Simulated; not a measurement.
Cf55+, 43 electrons, occupied as [Kr] 4d7. Method: Dirac Kohn-Sham, PBE, spin-unpolarised, spherical densities, finite nucleus; open shells fill j = l - 1/2 first; Fermi nuclear charge, rms radius 5.84 fm (estimated from 0.836 A^(1/3) + 0.57 fm); computed with a radial shooting solver on a logarithmic mesh with Libxc functionals.

Unscreened Slater integrals over Kohn-Sham orbitals (eV). Large and small components are both included.

\begin{tabular}{lr}
integral & value \\ \hline
F0(4d5/2,4d5/2) & 84.537 \\
F2(4d5/2,4d5/2) & 42.817 \\
F4(4d5/2,4d5/2) & 29.181 \\
F0(4d5/2,4d3/2) & 85.673 \\
F2(4d5/2,4d3/2) & 43.237 \\
G2(4d5/2,4d3/2) & 42.777 \\
G4(4d5/2,4d3/2) & 29.175 \\
F0(4d5/2,4p3/2) & 83.614 \\
F2(4d5/2,4p3/2) & 42.385 \\
G1(4d5/2,4p3/2) & 51.848 \\
G3(4d5/2,4p3/2) & 33.429 \\
F0(4d5/2,4p1/2) & 87.912 \\
G3(4d5/2,4p1/2) & 35.047 \\
F0(4d3/2,4d3/2) & 86.882 \\
F2(4d3/2,4d3/2) & 43.786 \\
F0(4d3/2,4p3/2) & 84.693 \\
F2(4d3/2,4p3/2) & 42.657 \\
G1(4d3/2,4p3/2) & 51.086 \\
G3(4d3/2,4p3/2) & 33.094 \\
F0(4d3/2,4p1/2) & 89.246 \\
G1(4d3/2,4p1/2) & 56.921 \\
F0(4p3/2,4p3/2) & 83.019 \\
F2(4p3/2,4p3/2) & 42.769 \\
F0(4p3/2,4p1/2) & 87.072 \\
G2(4p3/2,4p1/2) & 41.507 \\
F0(4p1/2,4p1/2) & 92.184 \\
\end{tabular}

The run behind this took 0.08 s of wall time on one thread (processor not recorded).
